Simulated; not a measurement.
Values are calculated unless marked as measured or tabulated.
Pt4+, 74 electrons, occupied as [Xe] 4f14 5d6. Code: a radial shooting solver on a logarithmic mesh with Libxc functionals. Model: Dirac Kohn-Sham, PW91, spin-unpolarised, spherical densities, finite nucleus; open shells are shared between the two j in proportion to 2j + 1; Fermi nuclear charge, rms radius 5.427 fm.

Spin-orbit splittings of the eigenvalues, e(l+1/2) - e(l-1/2), with zeta = 2 splitting/(2l+1) and mean radii in bohr:

| shell | occ. | splitting (eV) | zeta (eV) | <r> j=l-1/2 | <r> j=l+1/2 |
|---|---|---|---|---|---|
| 2p | 6 | 1729 | 1153 | 0.05906 | 0.06749 |
| 3p | 6 | 380.1 | 253.4 | 0.1768 | 0.1923 |
| 3d | 10 | 81.95 | 32.78 | 0.1676 | 0.1723 |
| 4p | 6 | 90.56 | 60.38 | 0.4178 | 0.4517 |
| 4d | 10 | 16.84 | 6.738 | 0.4616 | 0.4728 |
| 4f | 14 | 3.462 | 0.9893 | 0.5114 | 0.5186 |
| 5p | 6 | 15.47 | 10.31 | 1.021 | 1.111 |
| 5d | 6 | 1.789 | 0.7154 | 1.409 | 1.447 |
| 6p | 0 | 2.498 | 1.665 | 2.513 | 2.687 |

The run behind this took 0.22 s (wall time) on one thread (processor not recorded).
